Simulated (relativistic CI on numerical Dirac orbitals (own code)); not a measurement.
# Energy levels of Fl XXIII

These numbers are calculated, not measured: Dirac-Coulomb-Breit CI, KLI orbitals optimised for each configuration, QED by a radiative potential, unscaled Slater integrals (own radial code, finite nucleus).

CI space (outside the closed core [Xe] 4f14 5d10 6p6): 5f6 6s2, 5f8, 5f7 6s, 5f7 7s, 5f4 6s2 7s2, 5f6 7s2. Levels of other configurations are missing.

| No. | Configuration | Term | J | E (cm⁻¹) | % | Landé g | jj configuration (%) |
| --- | --- | --- | --- | --- | --- | --- | --- |
| 41 | 5f6 6s2 | 7F | 6 | 200499.3 | 23 | 1.100 | 5f5/2^3 5f7/2^3 (68) |
| 42 | 5f6 6s2 | 3F | 3 | 202414.4 | 26 | 1.111 | 5f5/2^3 5f7/2^3 (69) |
| 43 | 5f6 6s2 | 3F | 4 | 204414.2 | 29 | 1.178 | 5f5/2^4 5f7/2^2 (84) |
| 44 | 5f6 6s2 | 3G | 5 | 205972.9 | 27 | 1.157 | 5f5/2^4 5f7/2^2 (76) |
| 45 | 5f6 6s2 | 5G | 2 | 209361.3 | 29 | 1.023 | 5f5/2^3 5f7/2^3 (68) |
| 46 | 5f6 6s2 | 7F | 5 | 210806.3 | 22 | 1.102 | 5f5/2^3 5f7/2^3 (58) |
| 47 | 5f6 6s2 | 3K | 6 | 210910.1 | 22 | 1.041 | 5f5/2^4 5f7/2^2 (60) |
| 48 | 5f6 6s2 | 3P | 1 | 211050.8 | 39 | 1.188 | 5f5/2^4 5f7/2^2 (60) |
| 49 | 5f6 6s2 | 3H | 4 | 212104.3 | 23 | 1.098 | 5f5/2^4 5f7/2^2 (49) |
| 50 | 5f6 6s2 | 3O | 10 | 216558.1 | 40 | 1.052 | 5f5/2^3 5f7/2^3 (96) |
| 51 | 5f6 6s2 | 5L | 7 | 217233.4 | 26 | 1.083 | 5f5/2^3 5f7/2^3 (81) |
| 52 | 5f6 6s2 | 5D | 3 | 217514.2 | 34 | 1.060 | 5f5/2^3 5f7/2^3 (85) |
| 53 | 5f6 6s2 | 5L | 8 | 220529.4 | 33 | 1.029 | 5f5/2^3 5f7/2^3 (85) |
| 54 | 5f6 6s2 | 5L | 9 | 220900.0 | 45 | 1.048 | 5f5/2^3 5f7/2^3 (87) |
| 55 | 5f6 6s2 | 3F | 2 | 220986.5 | 29 | 1.043 | 5f5/2^4 5f7/2^2 (72) |
| 56 | 5f6 6s2 | 5D | 4 | 222389.1 | 24 | 1.067 | 5f5/2^3 5f7/2^3 (85) |
| 57 | 5f6 6s2 | 5H | 5 | 226099.6 | 29 | 1.099 | 5f5/2^3 5f7/2^3 (94) |
| 58 | 5f6 6s2 | 5H | 6 | 226859.9 | 22 | 1.023 | 5f5/2^3 5f7/2^3 (82) |
| 59 | 5f6 6s2 | 3I | 5 | 227388.8 | 22 | 1.066 | 5f5/2^3 5f7/2^3 (81) |
| 60 | 5f6 6s2 | 3O | 11 | 227936.5 | 64 | 1.035 | 5f5/2^3 5f7/2^3 (100) |
| 61 | 5f6 6s2 | 5P | 1 | 228996.2 | 37 | 1.436 | 5f5/2^3 5f7/2^3 (97) |
| 62 | 5f6 6s2 | 3D | 3 | 229226.7 | 31 | 1.138 | 5f5/2^4 5f7/2^2 (62) |
| 63 | 5f6 6s2 | 5G | 6 | 229430.0 | 34 | 1.129 | 5f5/2^3 5f7/2^3 (85) |
| 64 | 5f6 6s2 | 3H | 4 | 230892.1 | 31 | 0.954 | 5f5/2^3 5f7/2^3 (52) |
| 65 | 5f6 6s2 | 3K | 7 | 231180.0 | 35 | 1.081 | 5f5/2^3 5f7/2^3 (96) |
| 66 | 5f6 6s2 | 3O | 12 | 231751.0 | 53 | 1.041 | 5f5/2^3 5f7/2^3 (99) |
| 67 | 5f6 6s2 | 3D | 3 | 232496.9 | 22 | 0.997 | 5f5/2^3 5f7/2^3 (77) |
| 68 | 5f6 6s2 | 3P | 0 | 232653.3 | 47 |  | 5f5/2^3 5f7/2^3 (44) |
| 69 | 5f6 6s2 | 5K | 9 | 233461.3 | 35 | 1.075 | 5f5/2^3 5f7/2^3 (98) |
| 70 | 5f6 6s2 | 3K | 8 | 234978.4 | 37 | 1.060 | 5f5/2^3 5f7/2^3 (78) |
| 71 | 5f6 6s2 | 1G | 4 | 235463.2 | 21 | 1.037 | 5f5/2^3 5f7/2^3 (75) |
| 72 | 5f6 6s2 | 3I | 5 | 236175.5 | 24 | 1.007 | 5f5/2^3 5f7/2^3 (91) |
| 73 | 5f6 6s2 | 3P | 2 | 237087.5 | 18 | 1.159 | 5f5/2^3 5f7/2^3 (75) |
| 74 | 5f6 6s2 | 3M | 8 | 238207.8 | 46 | 1.022 | 5f5/2^3 5f7/2^3 (94) |
| 75 | 5f6 6s2 | 5I | 6 | 238435.3 | 19 | 1.067 | 5f5/2^3 5f7/2^3 (87) |
| 76 | 5f6 6s2 | 3K | 7 | 240566.9 | 30 | 1.062 | 5f5/2^3 5f7/2^3 (93) |
| 77 | 5f6 6s2 | 5G | 3 | 241051.4 | 30 | 0.949 | 5f5/2^3 5f7/2^3 (92) |
| 78 | 5f6 6s2 | 3N | 10 | 241678.4 | 48 | 1.025 | 5f5/2^3 5f7/2^3 (97) |
| 79 | 5f6 6s2 | 5G | 4 | 242118.2 | 28 | 0.980 | 5f5/2^3 5f7/2^3 (88) |
| 80 | 5f6 6s2 | 5D | 2 | 244082.3 | 21 | 1.146 | 5f5/2^3 5f7/2^3 (63) |
| 81 | 5f6 6s2 | 3K | 7 | 244930.4 | 28 | 1.045 | 5f5/2^3 5f7/2^3 (86) |
| 82 | 5f6 6s2 | 3G | 3 | 245549.1 | 26 | 1.002 | 5f5/2^3 5f7/2^3 (79) |
| 83 | 5f6 6s2 | 3H | 6 | 245640.0 | 24 | 1.130 | 5f5/2^3 5f7/2^3 (65) |
| 84 | 5f6 6s2 | 1M | 9 | 247582.4 | 52 | 1.016 | 5f5/2^3 5f7/2^3 (98) |
| 85 | 5f6 6s2 | 3I | 5 | 247923.7 | 31 | 0.992 | 5f5/2^3 5f7/2^3 (92) |
| 86 | 5f6 6s2 | 3P | 1 | 249510.0 | 42 | 1.056 | 5f5/2^3 5f7/2^3 (64) |
| 87 | 5f6 6s2 | 3H | 4 | 250196.2 | 23 | 1.053 | 5f5/2^3 5f7/2^3 (81) |
| 88 | 5f6 6s2 | 3K | 6 | 250482.3 | 47 | 0.977 | 5f5/2^3 5f7/2^3 (84) |
| 89 | 5f6 6s2 | 3L | 8 | 250546.3 | 41 | 1.058 | 5f5/2^3 5f7/2^3 (92) |
| 90 | 5f6 6s2 | 3F | 2 | 251660.4 | 29 | 1.125 | 5f5/2^3 5f7/2^3 (86) |
| 91 | 5f6 6s2 | 3K | 7 | 252704.8 | 25 | 1.078 | 5f5/2^3 5f7/2^3 (92) |
| 92 | 5f6 6s2 | 3G | 3 | 253301.5 | 20 | 1.017 | 5f5/2^3 5f7/2^3 (84) |
| 93 | 5f6 6s2 | 3L | 9 | 254568.6 | 55 | 1.065 | 5f5/2^3 5f7/2^3 (96) |
| 94 | 5f6 6s2 | 3H | 6 | 256712.1 | 26 | 1.110 | 5f5/2^3 5f7/2^3 (58) |
| 95 | 5f6 6s2 | 3F | 4 | 256962.0 | 36 | 1.205 | 5f5/2^4 5f7/2^2 (60) |
| 96 | 5f6 6s2 | 3I | 5 | 257412.2 | 36 | 0.967 | 5f5/2^3 5f7/2^3 (85) |
| 97 | 5f6 6s2 | 3F | 4 | 261208.8 | 37 | 1.114 | 5f5/2^3 5f7/2^3 (77) |
| 98 | 5f6 6s2 | 5D | 4 | 262169.8 | 28 | 1.121 | 5f5/2^3 5f7/2^3 (74) |
| 99 | 5f6 6s2 | 3H | 6 | 262805.8 | 41 | 1.065 | 5f5/2^3 5f7/2^3 (85) |
| 100 | 5f6 6s2 | 5I | 7 | 263443.6 | 32 | 1.058 | 5f5/2^3 5f7/2^3 (94) |
| 101 | 5f6 6s2 | 3G | 5 | 263613.2 | 41 | 1.085 | 5f5/2^3 5f7/2^3 (95) |
| 102 | 5f6 6s2 | 1F | 3 | 264514.4 | 22 | 1.144 | 5f5/2^3 5f7/2^3 (91) |
| 103 | 5f6 6s2 | 5F | 1 | 264608.4 | 37 | 0.931 | 5f5/2^3 5f7/2^3 (80) |
| 104 | 5f6 6s2 | 3P | 0 | 266644.7 | 64 |  | 5f5/2^3 5f7/2^3 (88) |
| 105 | 5f6 6s2 | 1D | 2 | 266646.6 | 26 | 1.014 | 5f5/2^3 5f7/2^3 (63) |
| 106 | 5f6 6s2 | 3F | 3 | 269756.4 | 32 | 1.113 | 5f5/2^3 5f7/2^3 (92) |
| 107 | 5f6 6s2 | 3H | 4 | 270134.4 | 23 | 1.075 | 5f5/2^3 5f7/2^3 (63) |
| 108 | 5f6 6s2 | 5I | 8 | 270239.4 | 35 | 1.071 | 5f5/2^3 5f7/2^3 (79) |
| 109 | 5f6 6s2 | 3K | 6 | 271278.1 | 34 | 1.010 | 5f5/2^3 5f7/2^3 (74) |
| 110 | 5f6 6s2 | 5I | 5 | 272951.3 | 34 | 1.006 | 5f5/2^3 5f7/2^3 (84) |

Energies count from the lowest computed level. Filled j subshells are mostly left out of the jj labels.

The mean weight of the leading LS term, summed over parents, in these 70 levels is 33 %, and that of the leading jj configuration (from the same eigenvectors) 80 %, so jj coupling describes them better and the LS labels are nominal.

At this charge energies of transitions that change n are usually good to better than 1 %, and those within a shell (Δn = 0) to a few per cent. Terms inside the open d or f shell come out 10 to 20 % too wide with unscaled integrals.

LS names give the leading component of a level, which can be under half, so a name can repeat, a term be missing and a line seem to break the LS rules.

The run behind this needed 3.1 s of wall time on one thread (processor not recorded).
